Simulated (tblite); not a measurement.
Species: C6H4F2.
SMILES with atom numbers: `[F:1][c:2]1[cH:3][cH:4][cH:5][cH:6][c:7]1[F:8]` (hydrogens: H9 on C3; H10 on C4; H11 on C5; H12 on C6)

Calculated harmonic vibrations of the isolated species, GFN2-xTB (tblite), most abundant isotopes, no scaling. The method is semi-empirical: single wavenumbers can be off by several per cent or more.

Harmonic wavenumbers (cm⁻¹): 172.2, 256.4, 273.2, 406.4, 428.7, 515.5, 517.0, 546.3, 653.6, 777.5, 790.6, 816.1, 877.3, 911.7, 925.9, 1074.9, 1098.2, 1172.6, 1185.2, 1232.8, 1268.6, 1318.3, 1436.2, 1486.4, 1590.1, 1594.1, 3097.8, 3105.5, 3114.6, 3117.0.

A = 3234, B = 2247, C = 1326 MHz; mass 114.028 u (most abundant isotopes); point group C2v, symmetry number 2.

**Question.** Zero-point energy?

**Answer.** ½Σν̃ = 17880 cm⁻¹ = 213.89 kJ/mol.

**Question.** Entropy at 298.15 K, 1 bar (ideal gas, RRHO, classical rotation)?

**Answer.** Translation 167.93, rotation 110.98, vibration 46.18: S = 325.1 J/(mol K).

**Question.** And Cp and H(298.15 K) − H(0)?

**Answer.** Cp = 108.42 J/(mol K), of which vibrations give 75.16 (their classical limit is 30 R = 249.4); H(298.15 K) − H(0) = 18.89 kJ/mol without the zero-point energy, 8.97 from vibrations.

**Question.** How do the functions run with temperature in this model?

**Answer.** 
| T (K) | S (J/(mol K)) | Cp (J/(mol K)) | H − H(0) (kJ/mol) | G − H(0) (kJ/mol) | ln q(vib) |
| --- | --- | --- | --- | --- | --- |
| 100 | 247.4 | 46.3 | 3.69 | -21.05 | 0.14 |
| 200 | 288.5 | 76.7 | 9.80 | -47.91 | 0.86 |
| 300 | 325.8 | 109.0 | 19.09 | -78.64 | 1.96 |
| 500 | 394.8 | 162.2 | 46.56 | -150.82 | 4.67 |
| 800 | 482.1 | 208.0 | 102.86 | -282.84 | 9.03 |
| 1000 | 530.6 | 225.8 | 146.36 | -384.23 | 11.83 |

q(vib) and H(0) count from the zero-point level.

**Question.** What must be added to the electronic energy to get the Gibbs energy at 298.15 K and 1 bar?

**Answer.** ZPE + [H(298.15 K) − H(0)] − T·S = 213.89 + 18.89 − 96.93 = 135.85 kJ/mol.

Hindered rotation and anharmonicity are outside this model.

Run on an Arm Neoverse V1 with one thread, no GPU, shared host. This covers the Hessian and the dipole derivatives.
